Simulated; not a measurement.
`OC(F)[O][GeH3]` + CH₃NH₂ → `C[NH][GeH3]` + `OC(O)F`  (ligand exchange at a Ge–O bond)

Gas-phase electronic energies from the program, PBE0-D4/def2-TZVP geometries. CBS: MP2 limit from def2 TZ/QZ plus the TZ coupled-cluster correction, frozen cores. DFT in def2-TZVPP. B3LYP here is the variant with VWN-RPA as its local correlation; programs differ in this. For Ge outer-core shells are correlated without core-valence functions, which leaves a few kJ/mol of doubt a bond. Scalar relativity is left out up to krypton. One conformer a species, not always the lowest.

`OC(F)[O][GeH3]`:

Z-matrix (Å, degrees):
```
C
F 1 1.392
O 1 1.338 2 110.9
O 1 1.382 2 107.4 3 120.3
H 1 1.097 2 105.5 3 -119.1
Ge 3 1.814 1 119.5 2 79.2
H 4 0.962 1 108.9 2 47.4
H 6 1.532 3 109.8 1 -42.7
H 6 1.532 3 108.8 1 80.7
H 6 1.531 3 101.4 1 -161.5
```

CH₃NH₂:

```xyz
7

C     0.187   -0.063   -0.533
N    -0.534   -0.095    0.728
H     1.109    0.537   -0.533
H    -0.467    0.330   -1.314
H     0.454   -1.082   -0.824
H    -0.800    0.839    1.011
H     0.052   -0.467    1.465
```

`C[NH][GeH3]`:

Cartesian coordinates in Å:
```
C 0.659 -1.237 -0.052
N -0.034 -0.166 -0.741
Ge -0.525 1.313 0.234
H 1.028 -1.974 -0.771
H 0.055 -1.772 0.696
H 1.534 -0.833 0.465
H -0.784 -0.519 -1.318
H -1.292 2.247 -0.713
H 0.771 1.967 0.741
H -1.413 0.973 1.458
```

`OC(O)F`:

Cartesian coordinates in Å:
```
O 0.539 -0.453 -0.968
C -0.121 -0.294 0.235
O -0.439 1.008 0.507
F 0.742 -0.782 1.165
H -0.042 -0.137 -1.667
H -1.050 -0.869 0.297
H 0.371 1.528 0.432
```

(1) Is it downhill or uphill in electronic energy at CCSD(T)/CBS, and by how much? (Best estimate.)

(2) What do these levels give: r2SCAN-D4, B3LYP-D4, ωB97X-V, ωB97M-V, B2PLYP, r2SCAN, B3LYP, HF/def2-TZVPP, SCS-MP2/def2-TZVPP, CCSD/def2-TZVPP, SCS-MP2/def2-QZVPP, HF/CBS(def2)? (An estimate is asked.)

Largest T1 diagnostic among the species: 0.012.

## Answers

(1) The program gave: Uphill: ΔE = +34.0 kJ/mol.

(2) The program gave: r2SCAN-D4 37.8, B3LYP-D4 38.3, ωB97X-V 38.1, ωB97M-V 37.4, B2PLYP 37.5, r2SCAN 37.7, B3LYP 37.8, HF/def2-TZVPP 40.5, SCS-MP2/def2-TZVPP 36.4, CCSD/def2-TZVPP 35.1, SCS-MP2/def2-QZVPP 36.1, HF/CBS(def2) 41.2 kJ/mol.

In def2-TZVPP, CCSD(T) changes the Hartree–Fock value by −5.4 kJ/mol (the triples alone add −0.1 kJ/mol) and MP2 changes it by −6.3 kJ/mol.

Wall-clock times of runs on species here (7 to 10 atoms): PBE0-D4/def2-TZVPP single point (4 runs), 1.1 to 4 s each on 2 to 4 threads; r2SCAN-D4/def2-TZVPP single point (4 runs), 2.1 to 7 s each on 2 to 4 threads; B97M-V/def2-TZVPP single point (3 runs), 3.6 to 14 s each on 2 threads; wB97M-V/def2-TZVPP single point (4 runs), 4.1 to 19 s each on 2 to 4 threads; PBE0-D4/def2-TZVP relaxation (4 runs), 4.4 to 36 s each on 2 to 4 threads; CCSD(T)/def2-TZVPP single point (4 runs), 7 s to 4.3 min each on 2 to 4 threads. The processor was Arm Neoverse V1 (where recorded). Some hosts were shared, and the program was a development build.
